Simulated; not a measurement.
Reactions of `C#CCOCC`.

Gas-phase electronic energies from the program, PBE0-D4/def2-TZVP geometries. CCSD(T)/CBS adds triple-zeta CCSD(T) − MP2 to the extrapolated MP2 energy (def2 sets, frozen cores). This one scheme is used for every species. Functionals use def2-TZVPP. Elements past krypton have def2 core potentials. For Ga, Ge, Te outer-core shells are correlated without core-valence functions, which leaves a few kJ/mol of doubt a bond. Scalar relativity is left out up to krypton. One conformer a species, not always the lowest.

```
                                                            reaction  CCSD(T)/CBS(def2) (kJ/mol)
                                   `C#CCOCC` + H₂S → `C#CCS` + `CCO`                         -16
                             `C#CCOCC` + `BNB` → `BN(B)CC` + `C#CCO`                          -3
          `C#CCOCC` + `[NH2][AlH][Cl]` → `C[NH][AlH][Cl]` + `C#CCOC`                          61
                                          `C#CCOCC` → `C=C(C)C(C)=O`                        -181
                               `C#CCOCC` + `CCO` → `CCOCOCC` + `C#C`                           ?
                           `C#CCOCC` + `C=CCS` → `C=CCSCC` + `C#CCO`                         -36
                `C#CCOCC` + `[NH2][GaH2]` → `C[NH][GaH2]` + `C#CCOC`                           ?
`C#CCOCC` + `C[O][GeH]([F])[F]` → `C#[C][Ge]([F])([F])[O]C` + `CCOC`                           ?
                               `C#CCOCC` + `CCl` → `CCOCCCl` + `C#C`                           5
                              `C#CCOCC` + H₂Te → `C#CC[TeH]` + `CCO`                         -44
```

Problem. Fill in the missing values. (Best estimate.)

Solution. The calculation gave: `C#CCOCC` + `CCO` → `CCOCOCC` + `C#C`: +19.6 kJ/mol; `C#CCOCC` + `[NH2][GaH2]` → `C[NH][GaH2]` + `C#CCOC`: +58.4 kJ/mol; `C#CCOCC` + `C[O][GeH]([F])[F]` → `C#[C][Ge]([F])([F])[O]C` + `CCOC`: -35.1 kJ/mol.

Largest T1 diagnostic: 0.015, for `C[NH][GaH2]`.

Wall-clock times of runs on species here (3 to 19 atoms): PBE0-D4/def2-TZVPP single point (24 runs), 0.25 to 20 s each on 2 to 4 threads, plus one NVIDIA H100 GPU for 4 of the runs; PBE0-D4/def2-TZVP vibrational analysis (22 runs), 1.5 s to 5.2 min each on 2 to 4 threads, plus one NVIDIA H100 GPU for 3 of the runs. They ran on various AMD EPYC and Arm Neoverse processors (where recorded). Some hosts and some GPUs were shared with other jobs. The program was a development build.
